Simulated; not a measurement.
Th2+, configuration [Rn] 5f1 6d1. All-electron calculation, Dirac Kohn-Sham, BLYP, spin-unpolarised, spherical densities, finite nucleus; open shells are shared between the two j in proportion to 2j + 1; Fermi nuclear charge, rms radius 5.7848 fm. Program: a radial shooting solver on a logarithmic mesh with Libxc functionals.

Unscreened Slater integrals over Kohn-Sham orbitals (cm^-1). Large and small components are both included.

\begin{tabular}{lr}
integral & value \\ \hline
F0(5f7/2,5f7/2) & 119120 \\
F2(5f7/2,5f7/2) & 57235 \\
F4(5f7/2,5f7/2) & 36569 \\
F6(5f7/2,5f7/2) & 26548 \\
F0(5f7/2,6d5/2) & 80030 \\
F2(5f7/2,6d5/2) & 30201 \\
F4(5f7/2,6d5/2) & 17220 \\
G1(5f7/2,6d5/2) & 23116 \\
G3(5f7/2,6d5/2) & 16166 \\
G5(5f7/2,6d5/2) & 11866 \\
F0(5f7/2,5f5/2) & 120830 \\
F2(5f7/2,5f5/2) & 58121 \\
F4(5f7/2,5f5/2) & 37161 \\
G2(5f7/2,5f5/2) & 58073 \\
G4(5f7/2,5f5/2) & 37137 \\
G6(5f7/2,5f5/2) & 26971 \\
F0(5f7/2,6d3/2) & 82400 \\
F2(5f7/2,6d3/2) & 31983 \\
G3(5f7/2,6d3/2) & 17660 \\
G5(5f7/2,6d3/2) & 12919 \\
F0(6d5/2,6d5/2) & 67189 \\
F2(6d5/2,6d5/2) & 35903 \\
F4(6d5/2,6d5/2) & 23974 \\
F0(6d5/2,5f5/2) & 80495 \\
F2(6d5/2,5f5/2) & 29730 \\
F4(6d5/2,5f5/2) & 16782 \\
G1(6d5/2,5f5/2) & 21853 \\
G3(6d5/2,5f5/2) & 15451 \\
G5(6d5/2,5f5/2) & 11384 \\
F0(6d5/2,6d3/2) & 68380 \\
F2(6d5/2,6d3/2) & 36475 \\
G2(6d5/2,6d3/2) & 36412 \\
G4(6d5/2,6d3/2) & 24316 \\
F0(5f5/2,5f5/2) & 122590 \\
F2(5f5/2,5f5/2) & 59083 \\
F4(5f5/2,5f5/2) & 37811 \\
F0(5f5/2,6d3/2) & 82909 \\
F2(5f5/2,6d3/2) & 31533 \\
G1(5f5/2,6d3/2) & 24239 \\
G3(5f5/2,6d3/2) & 16938 \\
F0(6d3/2,6d3/2) & 69658 \\
F2(6d3/2,6d3/2) & 37181 \\
\end{tabular}

The calculation behind this needed 0.23 s on one thread (processor not recorded).
